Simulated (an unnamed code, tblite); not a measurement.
Cost and result up the ladder for NiCl2(CO)2 (NiC2Cl2O2) (7 atoms). The state is a triplet with charge 0. Geometry: B3LYP-D4/def2-SVP.

```xyz
7

Ni   -0.134    0.538   -0.295
Cl   -0.956    0.087   -2.271
Cl    0.369    2.237    0.986
C    -1.236   -0.394    1.046
O    -1.945   -0.770    1.837
C     1.481   -0.571   -0.511
O     2.421   -1.126   -0.792
```

The unnamed code on 4 threads of Arm Neoverse V1 on a shared host; xTB runs through tblite. Times are rough, summed over both states, and most runs start from the orbitals of an earlier one. PBE0-D4/def2-TZVP serves as the yardstick here, not as an exact answer. Differences are given only for rows in sets of like size (and for xTB, whose basis is part of the method), since another set adds its own error. The other state is a quartet, and no other spin of it was run.

The xTB rows come from tblite. Correlated methods freeze 19 core orbitals; core or outer-core shells of Ni are correlated, in sets that lack core-valence functions. The rows differ in basis, and correlated rows in double-zeta sets carry the largest basis error. In CCSD on the charge 1 quartet the largest single amplitude is 0.22, so its Hartree–Fock determinant may place the open shell otherwise than the density functionals do. At PBE0-D4/def2-TZVP a singlet of charge 0 lies 0.27 eV below the triplet, each at its own geometry.

Run but left out: HF/def2-SVP, MP2/def2-SVP (charge +1 quartet: a determinant that CCSD turns far, T1 0.059).

Correlated methods converge slowly with the basis, most of all in double-zeta sets.

Raw xTB energies of ions are shifted by several eV, and xTB has no spin-polarisation term.

```csv
level,functions,wall time,vertical IE (eV),difference from PBE0-D4/def2-TZVP (eV),remarks
GFN1-xTB,43,–,15.09,5.14,–
GFN2-xTB,43,–,14.01,4.06,–
PBE-D4/def2-TZVP (with forces),243,20 s,9.38,-0.58,–
r2SCAN-D4/def2-TZVP,243,45 s,9.66,-0.29,–
PBE0-D4/def2-TZVP,243,67 s,9.95,0.00,–
CCSD(T)/def2-SVP,123,4.8 min,9.51,–,large T1 (0.059) (+1 quartet)
```
